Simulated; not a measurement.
One change: `[O]=[V]([OH])([OH])[OH]` becomes `[O]=[Nb]([OH])([OH])[OH]`.

PBE0-D4/def2-TZVP geometries, multiplicity 1. Each molecule was computed in one conformer, which needn't be the lowest.

Elements past krypton have def2 core potentials. Scalar relativity is left out up to krypton.

| property | `[O]=[V]([OH])([OH])[OH]` |
| --- | --- |
| ideal-gas entropy at 298 K and 1 bar (rigid rotor, harmonic PBE0-D4/def2-TZVP) / J/(mol·K) | 327 |
| HOMO–LUMO gap (B3LYP/def2-TZVPP) / eV | 6.32 |
| HOMO energy (B3LYP/def2-TZVPP) / eV | -8.91 |
| HOMO energy (PBE/def2-TZVPP) / eV | -7.50 |
| size of the dipole moment (PBE/def2-TZVPP) / D | 1.56 |
| zero-point energy (PBE0-D4/def2-TZVP) / kJ/mol | 116.7 |

(1) What does the change do to each property? (An estimate is asked.)

Results:

(1) The calculation gave: 
```csv
property,`[O]=[Nb]([OH])([OH])[OH]`,shift
"ideal-gas entropy at 298 K and 1 bar (rigid rotor, harmonic PBE0-D4/def2-TZVP) / J/(mol·K)",344,17
HOMO–LUMO gap (B3LYP/def2-TZVPP) / eV,8.09,1.77
HOMO energy (B3LYP/def2-TZVPP) / eV,-9.05,-0.14
HOMO energy (PBE/def2-TZVPP) / eV,-7.61,-0.11
size of the dipole moment (PBE/def2-TZVPP) / D,0.44,-1.12
zero-point energy (PBE0-D4/def2-TZVP) / kJ/mol,111.7,-5.0
```

With PBE0 the HOMO falls by 0.16 eV and the LUMO rises by 1.59 eV, so the gap widens by about 1.75 eV. PBE moves the HOMO by -0.11 eV and ωB97M-V by -0.20 eV. Dipoles are sizes alone; their direction can turn.

B3LYP here is the variant with VWN-RPA as its local correlation; programs differ in this.

Wall times of runs on species here (8 atoms): PBE0-D4/def2-TZVPP single point (2 runs), 2.3 to 2.8 s each; B97M-V/def2-TZVPP single point (2 runs), 8 s each; wB97M-V/def2-TZVPP single point (2 runs), 9 to 11 s each; PBE0-D4/def2-TZVP relaxation (2 runs), 17 to 22 s each; PBE0-D4/def2-TZVP vibrational analysis (2 runs), 87 to 99 s each. They ran on 4 threads of Arm Neoverse V2. The hosts were shared, so the times are rough. The program was a development build.
